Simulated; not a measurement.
Reactions of C2H8OSi2, SMILES `OC1C[SiH2][SiH2]1`.

Isolated molecules relaxed with PBE0-D4/def2-TZVP; ΔE leaves out vibrations. CCSD(T)/CBS adds triple-zeta CCSD(T) − MP2 to the extrapolated MP2 energy (def2 sets, frozen cores). This one scheme is used for every species, atoms too. Double bonds are as drawn, so ΔE can hold a change between cis and trans. DFT in def2-TZVPP. No spin–orbit coupling; open shells (•) take unrestricted orbitals. Spin–orbit coupling would lower the free atoms: a little for C, O, Si. Each species was taken in one conformer, which may not be the lowest.

```json
{"reaction": "`OC1C[SiH2][SiH2]1` → `C=C[SiH2][SiH2]O`", "CCSD(T)/CBS(def2) (kJ/mol)": "?"}
{"reaction": "`OC1C[SiH2][SiH2]1` → `O[Si]1([SiH3])CC1`", "CCSD(T)/CBS(def2) (kJ/mol)": "-116"}
{"reaction": "`OC1C[SiH2][SiH2]1` + NH₃ → `NC1C[SiH2][SiH2]1` + H₂O", "CCSD(T)/CBS(def2) (kJ/mol)": "-20"}
{"reaction": "`OC1C[SiH2][SiH2]1` → `C=C[SiH2]O[SiH3]`", "CCSD(T)/CBS(def2) (kJ/mol)": "?"}
{"reaction": "`OC1C[SiH2][SiH2]1` + HCl → `ClC1C[SiH2][SiH2]1` + H₂O", "CCSD(T)/CBS(def2) (kJ/mol)": "-39"}
{"reaction": "`OC1C[SiH2][SiH2]1` → 2 C• + 8 H• + O• + 2 Si•", "CCSD(T)/CBS(def2) (kJ/mol)": "4554"}
{"reaction": "`OC1C[SiH2][SiH2]1` → `C1C[SiH2][SiH2]O1`", "CCSD(T)/CBS(def2) (kJ/mol)": "-160"}
{"reaction": "`OC1C[SiH2][SiH2]1` → `[SiH3]C[SiH]1CO1`", "CCSD(T)/CBS(def2) (kJ/mol)": "?"}
{"reaction": "`OC1C[SiH2][SiH2]1` → `O/C=C/[SiH2][SiH3]`", "CCSD(T)/CBS(def2) (kJ/mol)": "-10"}
{"reaction": "`OC1C[SiH2][SiH2]1` → `O/C([SiH3])=C/[SiH3]`", "CCSD(T)/CBS(def2) (kJ/mol)": "2"}
```

(1) Fill in the missing values. (Estimate.)

Largest T1 diagnostic: 0.013, for `O/C([SiH3])=C/[SiH3]`.

Answers

(1) Computed: `OC1C[SiH2][SiH2]1` → `C=C[SiH2][SiH2]O`: -140.8 kJ/mol; `OC1C[SiH2][SiH2]1` → `C=C[SiH2]O[SiH3]`: -259.4 kJ/mol; `OC1C[SiH2][SiH2]1` → `[SiH3]C[SiH]1CO1`: -71.5 kJ/mol.

Wall-clock times of runs on species here (2 to 14 atoms): PBE0-D4/def2-TZVPP single point (13 runs), 0.2 to 6 s each; PBE0-D4/def2-TZVP relaxation (13 runs), 0.65 s to 1.7 min each; PBE0-D4/def2-TZVP vibrational analysis (8 runs), 0.8 s to 5.2 min each; CCSD(T)/def2-TZVPP single point (13 runs), 0.25 s to 14 min each. They ran on 2 to 4 threads of various AMD EPYC, Arm Neoverse and Intel Xeon processors (where recorded). Some hosts were shared with other jobs. The program was a development build.
